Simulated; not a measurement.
Results of a calculation; reference values are marked as such.
N II, configuration [He] 2s2 2p(up 1, down 1) (spins set by hand, not the high-spin state).

Code: a radial shooting solver on a logarithmic mesh with Libxc functionals. Model: scalar-relativistic Kohn-Sham, PBE, spin-polarised, spherical densities, finite nucleus; Fermi nuclear charge, rms radius 2.5582 fm.

Energy parts (eV):
| part | energy |
|---|---|
| total | -1468.151 |
| kinetic | 1465.856 |
| electron-nucleus | -3371.424 |
| Hartree | 605.749 |
| exchange-correlation | -168.332 |

Orbitals (lengths in bohr, moments of r in powers of bohr):
orbital,occ.,eigenvalue (eV),<r^4>
1s,2,-401.6793,0.01339
2s,2,-32.4622,6.435
2p,2,-20.6883,9.569

The highest occupied level is 2p at -20.688 eV. Summed over all electrons, <r^2> = 7.977 bohr^2, which gives a Langevin (diamagnetic) susceptibility term of -6.32 x 10^-6 cm^3/mol. The density falls to 0.001 e/bohr^3 at r = 3.02 bohr.

The run behind this took 0.08 s (wall time) on one thread (processor not recorded).
